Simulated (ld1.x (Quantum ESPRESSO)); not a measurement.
## Md: excitation energies, all-electron against TM

* Element: mendelevium
* Generator: ld1.x (Quantum ESPRESSO) 7.5
* Type: norm-conserving Troullier–Martins (Kleinman–Bylander form)
* Functional: PBE
* Relativity: scalar-relativistic
* Frozen core: [Xe] 4f14 5d10
* Valence charge: 23
* Reference configuration: 5f13 6s2 6p6 6d0 7s1 7p0 (charge +1)
* Partial waves: 6p (bound): rc 2.60 bohr; 6d (bound, empty): rc 2.25 bohr; 5f (bound): rc 1.20 bohr; 6s (bound): rc 1.80 bohr
* Local potential: the s channel
* Core correction: Bessel-smoothed model core inside 1.25 bohr

Occupied shells without a wave of their own: 7s. They enter only through the test configuration that unscreens the potential, and ld1.x also counts them in the model core charge.

Energies are relative to the spin-unpolarised reference configuration 5f13 6s2 6p6 6d0 7s1 7p0; without spin polarisation the order of configurations can differ from experiment. Not all tests gave a result: 2 of 7 tests not solved or not reliable. Left out of the table: 5f12 6s2 6p6 6d0 7s0 7p0 (solver errors, printed error -2.0 eV); 5f13 6s2 6p6 6d0 7s0 7p1 (solver errors, printed error -986 meV).

ld1.x takes every shell without a wave as core, so the model core holds the 7s electrons as well and exchange and correlation see them twice. This cancels in the reference configuration, but the file is broken for other ones, and its errors say nothing about a proper core correction.

| valence configuration | charge | ΔE all-electron (eV) | error AE − PS (meV) |
| --- | --- | --- | --- |
| 5f13 6s2 6p6 6d0 7s2 7p0 | 0 | -6.809 | +646 |
| 5f13 6s2 6p6 6d0 7s0 7p0 | +2 | 12.785 | -1323 |
| 5f12 6s2 6p6 6d1 7s2 7p0 | 0 | 0.242 | +1019 |
| 5f13 6s2 6p6 6d1 7s1 7p0 | 0 | -3.107 | -66 |
| 5f13 6s1 6p6 6d0 7s2 7p0 | +1 | 61.119 | +1257 |

Levels in the configuration 5f13 6s1 6p6 6d0 7s2 7p0:

| level | all-electron (eV) | pseudo (eV) |
| --- | --- | --- |
| 5f | -17.836 | -16.942 |
| 6s | -74.353 | -73.492 |
| 6p | -36.672 | -35.993 |
| 7s | -11.220 | -12.126 |

The potential misses its own reference levels by up to 1.0 eV.

The run behind this took 2.7 s (wall time) on one thread (processor not recorded).
